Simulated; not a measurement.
**Group exchange: C3H9In + C4H5N → C2H7In + C5H7N**

Species: C3H9In `C[CH](C)[InH2]`, singlet; C4H5N `c1cc[nH]c1`, singlet; C2H7In `C[CH2][InH2]`, singlet; C5H7N (1-methylpyrrole) `Cn1cccc1`, singlet. The partners trade CH3 for H: C–CH3 and N–H bonds give way to C–H and N–CH3.

Shapes, held fixed at every level: PBE0-D4/def2-TZVP. Programs: an electronic-structure code. Electronic energies: no zero-point or thermal term.

```csv
level,kind,ΔE (kJ/mol),less CCSD(T)/def2-TZVPP
HF/def2-SVP,Hartree–Fock,-1.1,-10.9
PBE-D4/def2-TZVPP,GGA,+9.3,-0.5
r2SCAN-D4/def2-TZVPP,meta-GGA,+9.5,-0.3
wB97M-V/def2-TZVPP,range-separated hybrid,+9.9,+0.1
wB97X-V/def2-TZVPP,range-separated hybrid,+7.6,-2.2
MP2/def2-SVP,perturbation theory,+6.3,-3.5
CCSD(T)/def2-TZVPP,coupled cluster or CI,+9.8,0.0
```

The highest level, CCSD(T)/def2-TZVPP, gives ΔE = +9.8 kJ/mol; the levels span -1.1 to +9.9. They disagree on the sign: 6 of 7 are positive. The column of differences is taken from that level and isn't an error. No measured value is set beside it here. For atoms past krypton def2 sets carry core potentials with scalar relativity. Correlated rows may include outer-core shells of In, which these sets cover unevenly.

Cost: 27 timed runs behind this (inputs of 10 to 13 atoms) needed 1.9 s to 4.8 min of wall time each (median 9 s), on 2 to 4 threads of Arm Neoverse V2 (where recorded), plus one NVIDIA H100 GPU for one of the runs. Some hosts and some GPUs were shared, so the times are rough. The program was a development build.
